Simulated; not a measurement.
Consider the isomerisation: `N[Si]1(F)CO[SiH2]1` → `O[Si@@]1([SiH3])N[C@H]1F`.

Program: an electronic-structure code. Geometries: PBE0-D4/def2-TZVP. ΔE: electronic, gas phase. CCSD(T)/CBS adds triple-zeta CCSD(T) − MP2 to the extrapolated MP2 energy (def2 sets, frozen cores). Functionals use def2-TZVPP. B3LYP here is the variant with VWN-RPA as its local correlation; programs differ in this. One conformer a species, not always the lowest.

| level | ΔE (eV) | difference from CCSD(T)/CBS |
| --- | --- | --- |
| PBE-D4 | 2.25 | -0.28 |
| r2SCAN-D4 | 2.38 | -0.15 |
| PBE0-D4 | 2.36 | -0.17 |
| B3LYP-D4 | 2.43 | -0.10 |
| ωB97X-V | 2.43 | -0.10 |
| ωB97M-V | 2.47 | -0.06 |
| B2PLYP | 2.48 | -0.05 |
| PBE | 2.23 | -0.30 |
| r2SCAN | 2.38 | -0.15 |
| PBE0 | 2.34 | -0.19 |
| B3LYP | 2.40 | -0.13 |
| HF/def2-TZVPP | 2.60 | 0.07 |
| MP2/def2-TZVPP | 2.55 | 0.02 |
| SCS-MP2/def2-TZVPP | 2.55 | 0.02 |
| CCSD/def2-TZVPP | 2.51 | -0.02 |
| CCSD(T)/def2-TZVPP | 2.48 | -0.05 |
| HF/def2-QZVPP | 2.62 | 0.09 |
| MP2/def2-QZVPP | 2.58 | 0.05 |
| SCS-MP2/def2-QZVPP | 2.58 | 0.05 |
| HF/CBS(def2) | 2.62 | 0.09 |
| MP2/CBS(def2) | 2.60 | 0.07 |
| CCSD/CBS(def2) | 2.56 | 0.03 |
| CCSD(T)/CBS | 2.53 | 0 |

Largest T1 diagnostic among the species: 0.014.

The D4 term adds +0.03 eV with B3LYP and +0.02 eV with PBE0; it sums over pairs of atoms, weighted by their polarisabilities, and B3LYP, whose exchange is more repulsive, gets the larger term. From PBE to PBE0 (25 % exact exchange), in def2-TZVPP and without D4, ΔE moves by +0.12 eV.

CCSD(T)/CBS has its own doubt, a few kJ/mol and more with outer-core shells, so smaller differences from it don't rank the levels.

Wall-clock times of runs on species here (12 atoms): PBE-D4/def2-TZVPP single point (2 runs), 3.2 to 3.7 s each; B3LYP-D4/def2-TZVPP single point (2 runs), 4.1 to 4.8 s each; wB97M-V/def2-TZVPP single point (2 runs), 3.5 to 8 s each; PBE0-D4/def2-TZVP relaxation (2 runs), 27 to 41 s each. They ran on one NVIDIA H100 GPU, with 2 threads of AMD EPYC 7R13. The hosts and some GPUs were shared, so the times are rough. The program was a development build.
